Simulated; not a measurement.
**Nudged elastic band run: F$_{2}$H$_{4}$SSi**

Input file:

```yaml
crystal:
  periodic: [false, false, false]
  atoms:
    - { symbol: Si, position_ang: [-0.923433, 0.587707, -0.796097] }
    - { symbol: H, position_ang: [-1.033156, -0.877828, -1.05482] }
    - { symbol: F, position_ang: [-1.606952, 1.382874, -2.076196] }
    - { symbol: F, position_ang: [0.685596, 1.004885, -0.78749] }
    - { symbol: H, position_ang: [-1.554595, 1.096821, 0.455471] }
    - { symbol: H, position_ang: [1.574146, -2.070949, 1.201188] }
    - { symbol: S, position_ang: [1.184693, -1.013913, 1.981087] }
    - { symbol: H, position_ang: [1.673699, -0.109596, 1.076855] }
basis:
  gaussian: { orbitals: cc-pVDZ }
hamiltonian:
  xc: blyp
neb:
  order_check: false
  images: 7
  f_tol: 0.05
  max_iterations: 60
  final_atoms:
    - { symbol: Si, position_ang: [-0.29315683, 1.1239821, 0.15293038] }
    - { symbol: H, position_ang: [-0.43730356, -2.72242956, -1.12611162] }
    - { symbol: F, position_ang: [-0.27598959, -0.33244369, -0.63835844] }
    - { symbol: F, position_ang: [0.38314701, 2.18863782, -0.91535187] }
    - { symbol: H, position_ang: [-1.70030981, 1.51901462, 0.44080719] }
    - { symbol: H, position_ang: [-0.49375633, -3.47463597, -1.2702203] }
    - { symbol: S, position_ang: [0.82642846, 1.03021351, 1.99086421] }
    - { symbol: H, position_ang: [1.99093866, 0.66766218, 1.36543843] }
  initial_path:
    images:
      - { positions_ang: [[-0.923433, 0.587707, -0.796097], [-1.033156, -0.877828, -1.05482], [-1.606952, 1.382874, -2.076196], [0.685596, 1.004885, -0.78749], [-1.554595, 1.096821, 0.455471], [1.574146, -2.070949, 1.201188], [1.184693, -1.013913, 1.981087], [1.673699, -0.109596, 1.076855]] }
      - { positions_ang: [[-0.82998328, 0.59090654, -0.66210973], [-0.96315623, -0.9744761, -0.83760274], [-1.23049528, 1.11380526, -1.9978164], [0.50247586, 1.28526053, -0.65035013], [-1.61836878, 1.00459475, 0.4436926], [1.1799383, -1.92505105, 1.00141429], [1.17843273, -0.86844384, 1.80560245], [1.78115469, -0.22659508, 0.89716767]] }
      - { positions_ang: [[-0.73653357, 0.59410608, -0.52812247], [-0.89315646, -1.07112421, -0.62038549], [-0.85403857, 0.84473652, -1.91943681], [0.31935572, 1.56563606, -0.51321026], [-1.68214256, 0.91236849, 0.43191421], [0.78573059, -1.7791531, 0.80164058], [1.17217247, -0.72297468, 1.63011789], [1.88861038, -0.34359417, 0.71748034]] }
      - { positions_ang: [[-0.64308385, 0.59730561, -0.3941352], [-0.82315669, -1.16777231, -0.40316823], [-0.47758185, 0.57566779, -1.84105721], [0.13623558, 1.84601159, -0.3760704], [-1.74591634, 0.82014224, 0.42013581], [0.39152289, -1.63325514, 0.60186688], [1.1659122, -0.57750552, 1.45463334], [1.99606606, -0.46059325, 0.53779301]] }
      - { positions_ang: [[-0.54963413, 0.60050515, -0.26014794], [-0.75315691, -1.26442042, -0.18595097], [-0.10112514, 0.30659905, -1.76267761], [-0.04688456, 2.12638712, -0.23893053], [-1.80969012, 0.72791599, 0.40835741], [-0.00268482, -1.48735719, 0.40209317], [1.15965194, -0.43203636, 1.27914879], [2.10352175, -0.57759234, 0.35810568]] }
      - { positions_ang: [[-0.48551481, 0.73137439, -0.15687836], [-0.67419358, -1.6289227, -0.42099113], [-0.14484125, 0.14683836, -1.48159782], [0.06062333, 2.1419498, -0.40803587], [-1.78234505, 0.92569064, 0.41646986], [-0.1254527, -1.98417689, -0.0159852], [1.07634607, -0.0664739, 1.45707764], [2.07537598, -0.26627871, 0.60993887]] }
      - { positions_ang: [[-0.42139548, 0.86224363, -0.05360878], [-0.59523024, -1.99342499, -0.65603129], [-0.18855736, -0.01292232, -1.20051803], [0.16813122, 2.15751247, -0.5771412], [-1.75499997, 1.1234653, 0.4245823], [-0.24822057, -2.48099658, -0.43406356], [0.9930402, 0.29908857, 1.6350065], [2.04723021, 0.04503492, 0.86177206]] }
      - { positions_ang: [[-0.35727616, 0.99311287, 0.0496608], [-0.5162669, -2.35792727, -0.89107146], [-0.23227347, -0.17268301, -0.91943823], [0.27563911, 2.17307514, -0.74624654], [-1.72765489, 1.32123996, 0.43269475], [-0.37098845, -2.97781628, -0.85214193], [0.90973433, 0.66465104, 1.81293536], [2.01908443, 0.35634855, 1.11360525]] }
      - { positions_ang: [[-0.29315683, 1.1239821, 0.15293038], [-0.43730356, -2.72242956, -1.12611162], [-0.27598959, -0.33244369, -0.63835844], [0.38314701, 2.18863782, -0.91535187], [-1.70030981, 1.51901462, 0.44080719], [-0.49375633, -3.47463597, -1.2702203], [0.82642846, 1.03021351, 1.99086421], [1.99093866, 0.66766218, 1.36543843]] }
```

Launched with:

```bash
$ dft run input.yaml --threads 2 --pin off --max-ram 3072MiB --backend cpu --events-out ev --progress --plain --runs-dir out
```

Output, in part (warnings, iteration lines, the closing report on the highest movable image, with atoms numbered from 0):

```
NEB end point (image 0): max|allowed force component| = 2.064e-2 eV/Å (the criterion of neb.relax_end_points is 1.000e-2)
NEB end point (image 8): max|allowed force component| = 1.658e-2 eV/Å (the criterion of neb.relax_end_points is 1.000e-2)
NEB iter   1: max|band force component| = 1.534e1 eV/Å  barrier→ = 4.5276 eV  barrier← = 4.8229 eV  Δτ_max = 0.2000 Å  (228 SCF iters)
NEB iter   2: max|band force component| = 7.233e0 eV/Å  barrier→ = 2.3256 eV  barrier← = 2.6209 eV  Δτ_max = 0.2000 Å  (215 SCF iters)
NEB iter   3: max|band force component| = 3.048e0 eV/Å  barrier→ = 1.6836 eV  barrier← = 1.9789 eV  Δτ_max = 0.2000 Å  (217 SCF iters)
NEB iter   4: max|band force component| = 9.570e-1 eV/Å  barrier→ = 1.2838 eV  barrier← = 1.5791 eV  Δτ_max = 0.1977 Å  (203 SCF iters)
NEB iter   5: max|band force component| = 1.212e0 eV/Å  barrier→ = 1.2208 eV  barrier← = 1.5161 eV  CI = image 4  Δτ_max = 0.2000 Å  (196 SCF iters)
NEB iter   6: max|band force component| = 1.270e0 eV/Å  barrier→ = 1.3954 eV  barrier← = 1.6907 eV  CI = image 4  Δτ_max = 0.1014 Å  (198 SCF iters)
NEB iter   7: max|band force component| = 1.323e0 eV/Å  barrier→ = 1.6805 eV  barrier← = 1.9758 eV  CI = image 4  Δτ_max = 0.2000 Å  (188 SCF iters)
NEB iter   8: max|band force component| = 1.414e0 eV/Å  barrier→ = 2.1469 eV  barrier← = 2.4422 eV  CI = image 4  Δτ_max = 0.2000 Å  (199 SCF iters)
NEB iter   9: max|band force component| = 2.085e0 eV/Å  barrier→ = 2.0313 eV  barrier← = 2.3266 eV  CI = image 4  Δτ_max = 0.1011 Å  (200 SCF iters)
NEB iter  10: max|band force component| = 4.644e-1 eV/Å  barrier→ = 1.9749 eV  barrier← = 2.2702 eV  CI = image 4  Δτ_max = 0.1980 Å  (187 SCF iters)
NEB iter  11: max|band force component| = 2.322e-1 eV/Å  barrier→ = 1.9682 eV  barrier← = 2.2635 eV  CI = image 4  Δτ_max = 0.1370 Å  (191 SCF iters)
NEB iter  12: max|band force component| = 2.174e-1 eV/Å  barrier→ = 1.9523 eV  barrier← = 2.2477 eV  CI = image 4  Δτ_max = 0.1983 Å  (189 SCF iters)
NEB iter  13: max|band force component| = 1.611e0 eV/Å  barrier→ = 1.9466 eV  barrier← = 2.2419 eV  CI = image 4  Δτ_max = 0.1001 Å  (194 SCF iters)
NEB iter  14: max|band force component| = 4.508e-1 eV/Å  barrier→ = 1.9409 eV  barrier← = 2.2362 eV  CI = image 4  Δτ_max = 0.1552 Å  (186 SCF iters)
NEB iter  15: max|band force component| = 2.174e-1 eV/Å  barrier→ = 1.9363 eV  barrier← = 2.2316 eV  CI = image 4  Δτ_max = 0.1551 Å  (182 SCF iters)
NEB iter  16: max|band force component| = 5.300e-1 eV/Å  barrier→ = 1.9337 eV  barrier← = 2.2290 eV  CI = image 4  Δτ_max = 0.0762 Å  (190 SCF iters)
NEB iter  17: max|band force component| = 4.251e-1 eV/Å  barrier→ = 1.9304 eV  barrier← = 2.2257 eV  CI = image 4  Δτ_max = 0.0771 Å  (186 SCF iters)
NEB iter  18: max|band force component| = 1.114e-1 eV/Å  barrier→ = 1.9272 eV  barrier← = 2.2225 eV  CI = image 4  Δτ_max = 0.1544 Å  (186 SCF iters)
NEB iter  19: max|band force component| = 1.096e-1 eV/Å  barrier→ = 1.9242 eV  barrier← = 2.2195 eV  CI = image 4  Δτ_max = 0.0770 Å  (186 SCF iters)
NEB iter  20: max|band force component| = 1.071e-1 eV/Å  barrier→ = 1.9200 eV  barrier← = 2.2153 eV  CI = image 4  Δτ_max = 0.0384 Å  (186 SCF iters)
NEB iter  21: max|band force component| = 7.895e-2 eV/Å  barrier→ = 1.9177 eV  barrier← = 2.2130 eV  CI = image 4  Δτ_max = 0.0384 Å  (175 SCF iters)
NEB iter  22: max|band force component| = 6.582e-2 eV/Å  barrier→ = 1.9158 eV  barrier← = 2.2111 eV  CI = image 4  Δτ_max = 0.0384 Å  (177 SCF iters)
NEB iter  23: max|band force component| = 5.154e-2 eV/Å  barrier→ = 1.9140 eV  barrier← = 2.2094 eV  CI = image 4  Δτ_max = 0.0769 Å  (180 SCF iters)
NEB iter  24: max|band force component| = 3.949e-2 eV/Å  barrier→ = 1.9127 eV  barrier← = 2.2080 eV  CI = image 4  Δτ_max = 0.0228 Å  (185 SCF iters)
NEB iter  25: max|band force component| = 3.963e-2 eV/Å  barrier→ = 1.9115 eV  barrier← = 2.2069 eV  CI = image 4  Δτ_max = 0.0207 Å  (27 SCF iters)
NEB iter  26: max|band force component| = 6.149e-2 eV/Å  barrier→ = 1.9105 eV  barrier← = 2.2059 eV  CI = image 4  Δτ_max = 0.0769 Å  (28 SCF iters)
NEB iter  27: max|band force component| = 1.008e-1 eV/Å  barrier→ = 1.9096 eV  barrier← = 2.2049 eV  CI = image 4  Δτ_max = 0.0383 Å  (180 SCF iters)
NEB iter  28: max|band force component| = 5.679e-2 eV/Å  barrier→ = 1.9088 eV  barrier← = 2.2041 eV  CI = image 4  Δτ_max = 0.0383 Å  (181 SCF iters)
NEB iter  29: max|band force component| = 5.818e-2 eV/Å  barrier→ = 1.9081 eV  barrier← = 2.2034 eV  CI = image 4  Δτ_max = 0.0191 Å  (179 SCF iters)
NEB iter  30: max|band force component| = 4.793e-2 eV/Å  barrier→ = 1.9076 eV  barrier← = 2.2030 eV  CI = image 4  Δτ_max = 0.0090 Å  (182 SCF iters)
NEB iter  31: max|band force component| = 4.425e-2 eV/Å  barrier→ = 1.9072 eV  barrier← = 2.2026 eV  CI = image 4  Δτ_max = 0.0000 Å  (213 SCF iters)
Total energy: -24211.92392016 eV, -889.7717926342 hartree
Atom 0 at    -0.488867     0.478380    -0.315742 Å, force     0.001135     0.017911     0.032583 eV/Å
Atom 1 at    -0.491662    -1.238986    -0.482799 Å, force     0.013238     0.002314     0.000726 eV/Å
Atom 2 at    -0.792127     0.439962    -1.958014 Å, force    -0.017404     0.001406    -0.010032 eV/Å
Atom 3 at     0.351233     1.916168    -0.321688 Å, force     0.012428    -0.017298    -0.008891 eV/Å
Atom 4 at    -1.724940     0.591753     0.505088 Å, force    -0.005289    -0.010259    -0.013553 eV/Å
Atom 5 at     0.102801    -1.248543     0.364295 Å, force    -0.010312     0.000311    -0.015439 eV/Å
Atom 6 at     0.975334    -0.402877     1.513167 Å, force     0.006023     0.004334     0.013172 eV/Å
Atom 7 at     2.068227    -0.535855     0.695690 Å, force     0.000181     0.001280     0.001434 eV/Å
Dipole moment:     0.064906    -0.364238     0.174292 e Å
```

The run converged. The band force fell under the threshold earlier too, but the program's further tests of the path sent the band on. Neighbouring images differ by up to 1.7 eV, so the band resolves the path poorly. A vibrational analysis at the climbing image gives one clearly imaginary mode, 1101i cm⁻¹: a first-order saddle point. The orbitals stay closed-shell, which can raise the energy where a bond breaks towards radicals; this wasn't checked here.

Final band (atoms are numbered from 1 in the order of the input):

```tsv
image	path coordinate (Å)	energy (eV)	Si1–H2 (Å)	H6–S7 (Å)	Si1–S7 (Å)
0	0.00	0.00	1.49	1.37	3.84
1	1.11	0.02	1.49	1.37	4.26
2	2.23	0.06	1.49	1.37	3.99
3	3.36	0.38	1.50	1.37	3.24
4	4.48	1.91	1.73	1.67	2.50
5	5.72	0.18	2.62	2.45	2.20
6	6.96	-0.24	3.28	3.56	2.16
7	8.20	-0.28	3.69	4.72	2.15
8	9.43	-0.30	4.06	5.72	2.15
```

The run took 2.4 min on 2 threads of AMD EPYC 9R14 (Zen 4), with other jobs on the host, peak memory 0.14 GiB.
